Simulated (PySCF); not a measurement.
## [Co(NCS)6]4-: what the settings change

The complex [Co(NCS)6]4- (charge -4) contains Co(II), shell d7. The structure is a PBE0-D3(BJ)/def2-SVP, IEF-PCM water geometry optimised for multiplicity 4; coordination octahedral, point group C2, metal–donor distances 2.11–2.14 Å.

```
19

Co    0.000    0.000    0.000
N     0.002    2.112    0.001
C     0.021    3.288    0.012
S     0.049    4.924    0.027
N    -0.001   -2.111    0.003
C    -0.009   -3.288    0.014
S    -0.020   -4.923    0.030
N     0.001   -0.004    2.144
C     0.010   -0.037    3.319
S     0.021   -0.085    4.959
N     0.004   -0.001   -2.144
C     0.037   -0.010   -3.319
S     0.085   -0.021   -4.959
N     2.111    0.001   -0.003
C     3.288    0.009   -0.014
S     4.923    0.020   -0.030
N    -2.112   -0.002   -0.001
C    -3.288   -0.021   -0.012
S    -4.924   -0.049   -0.027
```

Method (PySCF 2.14, density fitting): CASSCF(7,5) with orbitals averaged over all microstates of the shell, strongly contracted NEVPT2 on the averaged canonical orbitals; basis x2c-TZVPall on the metal, x2c-SVPall elsewhere; spin-free X2C; IEF-PCM water; spin-orbit coupling by state interaction with the mean-field operator over all roots.

Base run: NEVPT2 ground state 4B (from 4T1g), next 4A (from 4T1g) at 26, then 4B (from 4T1g) at 26 cm⁻¹, 10Dq(CASSCF) 7864, B(CASSCF) 1199, ζ 517 cm⁻¹, μeff(300 K) 5.28 μB.

(1) What happens with orbitals averaged over the highest spin alone?

4A (from 4T1g) (26 cm⁻¹), 4B (from 4T1g) (26 cm⁻¹) lie within 300 cm⁻¹ of 4B (from 4T1g) at NEVPT2 level, inside the method's error: they are parts of one split term, whose order is undecided, and g values and low-temperature moments can hang on it. NEVPT2 lifts 4A (from 4T2g) from 6733 to 8600 cm⁻¹; on the d shell alone it tends to overshoot states that fill the eg-type orbitals.

Answers

(1) NEVPT2 ground state 4B (from 4T1g), next 4A (from 4T1g) at 24, then 4B (from 4T1g) at 24 cm⁻¹, 10Dq(CASSCF) 7874, B(CASSCF) 1210, ζ 520 cm⁻¹, μeff(300 K) 5.29 μB.

Cost: of two timed runs behind this (inputs of 19 atoms), the shorter needed 2.6 min of wall time and the longer 2.9 min, on one thread of Arm Neoverse V1. The hosts were shared, so the times are rough.
